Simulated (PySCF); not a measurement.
Screening by computed properties: pick the candidate that meets the target.

Each SMILES stands for a single optimised conformer of the isolated species, non-relativistic unless stated; the electronic structure was computed with PySCF and density fitting.

Dipoles, sizes and rotational constants follow the conformer. The torsions of the flexible species, by atom-mapped SMILES:
- `[SiH3:1][NH:2][c:3]1[cH:4][cH:5][cH:6][n:7][cH:8]1`: Si1–N2–C3–C4 0°
- `[CH3:1][Si:2]([CH3:3])([CH3:4])[PH2:5]`: H–P5–Si2–C1 47°, H–P5–Si2–C1 -46°
- `[F:1][C:2]([F:3])([Cl:4])[CH2:5][Cl:6]`: F1–C2–C5–Cl6 177°
- `[CH3:1]/[N:2]=[CH:3]/[CH2:4][C:5]#[N:6]`: N2–C3–C4–C5 126°
- `[cH:1]1[n:2][se:3][n:4][c:5]1[CH:6]1[CH2:7][CH2:8][CH2:9]1`: N4–C5–C6–C7 -132°
- `[CH3:1][O:2][c:3]1[cH:4][cH:5][c:6]([Br:7])[c:8]([C:9](=[O:10])[F:11])[cH:12]1`: C1–O2–C3–C4 180°, C6–C8–C9–O10 2°

Problem. Wanted: dipole moment above 2 D (PBE0/def2-SVPD) and HOMO energy above -7.1 eV (PBE0/def2-SVPD), at PBE0-D3(BJ)/def2-SVP geometries. Which candidate meets both?
A. `FC(F)(Cl)CCl`
B. `c1cncc(N[SiH3])c1`
C. `C/N=C/CC#N`
D. `C[Si](C)(C)P`
E. `c1n[se]nc1C1CCC1`

Solution. B. Computed values:
```
          species  dipole moment  HOMO energy
     C[Si](C)(C)P         1.52 D     -7.04 eV
     FC(F)(Cl)CCl         1.74 D     -9.15 eV
 c1n[se]nc1C1CCC1         2.07 D     -7.17 eV
c1cncc(N[SiH3])c1         2.55 D     -6.38 eV
       C/N=C/CC#N         3.80 D     -7.92 eV
```

Problem. Wanted: HOMO–LUMO gap above 8 eV (PBE0/def2-SVPD) and electronic spatial extent ⟨r²⟩ about the centre of nuclear charge below 2000 bohr² (PBE0/def2-SVPD), at PBE0-D3(BJ)/def2-SVP geometries. Which candidate meets both?
A. `[SiH3]Nc1cccnc1`
B. `C/N=C/CC#N`
C. `COc1ccc(Br)c(C(=O)F)c1`
D. `FC(F)(Cl)CCl`
E. `C[Si](C)(C)P`

Solution. D. Computed values:
```csv
species,HOMO–LUMO gap,electronic spatial extent ⟨r²⟩ about the centre of nuclear charge
COc1ccc(Br)c(C(=O)F)c1,4.76 eV,3092 bohr²
[SiH3]Nc1cccnc1,5.63 eV,1336 bohr²
C/N=C/CC#N,7.07 eV,793 bohr²
C[Si](C)(C)P,7.31 eV,844 bohr²
FC(F)(Cl)CCl,8.92 eV,824 bohr²
```

Time and hardware: 6 timed runs behind this (TDDFT PBE0/def2-SVPD; inputs of 8 to 18 atoms) took 21 s to 3.3 min of wall time each (median 99 s), on one thread of Arm Neoverse V1 or Arm Neoverse V2 (where recorded). Some hosts were shared with other jobs.
